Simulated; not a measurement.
The neodymium ion Nd+, 59 electrons, occupied as [Xe] 4f4 6s1. Method: Dirac Kohn-Sham, PBE, spin-unpolarised, spherical densities, finite nucleus; open shells fill j = l - 1/2 first; Fermi nuclear charge, rms radius 4.9123 fm; computed with a radial shooting solver on a logarithmic mesh with Libxc functionals.

Spin-orbit splittings of the eigenvalues, e(l+1/2) - e(l-1/2), with zeta = 2 splitting/(2l+1) and mean radii in bohr:

shell  occ.  splitting (eV)  zeta (eV)  <r> j=l-1/2  <r> j=l+1/2
2p        6           520.1      346.7      0.08422      0.09063
3p        6           103.8      69.21       0.2556       0.2681
3d       10           22.44      8.977       0.2394       0.2433
4p        6           22.50      15.00       0.6239       0.6521
4d       10           3.973      1.589       0.7016       0.7117
4f        4          0.4029     0.1151        1.101        1.121
5p        6           3.022      2.015        1.664        1.754

Time and hardware: the run behind this needed 0.21 s of wall time on one thread (processor not recorded).
